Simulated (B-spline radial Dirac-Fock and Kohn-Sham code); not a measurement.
Binding energies of Pa⁴³⁺

System: the Pa⁴³⁺ ion, configuration [Kr] 4d10 4f2; nuclear rms radius 5.6995 fm (A = 231).

Level of theory: Dirac-Fock (average of configuration) total-energy differences with a finite nucleus, the Breit interaction including its frequency dependence, and self-energy and vacuum-polarisation corrections; a radial B-spline solver. Correlation and solid-state effects are left out. Energies are counted from the vacuum level.

All terms are in eV, carry their sign (relaxation lowers the binding energy) and add up to the binding energy; ⟨r⟩ is the mean radius of the orbital in the initial state.

```
subshell  −ε (Koopmans)  relaxation    Breit  self-energy  vacuum polarisation  binding energy  ⟨r⟩ (bohr)
       K       115273.4      -75.68  -462.73      -326.57                80.29        114488.7       0.014
      L1        23140.7      -34.74   -58.11       -52.97                12.52         23007.4       0.057
      L2        22345.0      -40.36   -95.48        -4.37                 1.40         22206.2       0.047
      L3        18715.9      -34.65   -52.08        -4.85                -0.37         18624.0       0.057
      M1         7267.9      -11.61   -12.18       -12.63                 2.96          7234.5       0.149
      M2         6910.5      -12.84   -19.98        -1.38                 0.37          6876.7       0.140
      M3         6056.4      -10.70   -10.47        -1.33                -0.11          6033.8       0.157
      M4         5496.6      -13.36    -8.97         0.78                -0.13          5474.9       0.136
      M5         5323.7      -12.58    -6.11         0.33                -0.12          5305.2       0.141
      N1         3077.0       -2.14    -3.60        -3.81                 0.90          3068.3       0.309
      N2         2914.2       -2.30    -5.77        -0.40                 0.12          2905.8       0.306
      N3         2656.3       -1.83    -2.92        -0.40                -0.03          2651.1       0.333
      N4         2396.9       -2.07    -2.36         0.22                -0.04          2392.7       0.324
      N5         2346.0       -1.89    -1.53         0.09                -0.03          2342.6       0.332
    N6,7         2044.9       -2.32    -0.34         0.17                -0.03          2042.4       0.307
```

For the deepest level, K (1s), the Breit terms make up -0.404 % of the binding energy, QED -0.215 % and orbital relaxation -0.066 %.

Going to the tabulated ground configuration of the next ion removes an electron from N6,7 (4f), computed at 2042.4 eV. NIST lists 2060 ± 100 eV as the ionisation energy of this species (theoretical), +17.59 eV from the computed value, within the stated uncertainty.
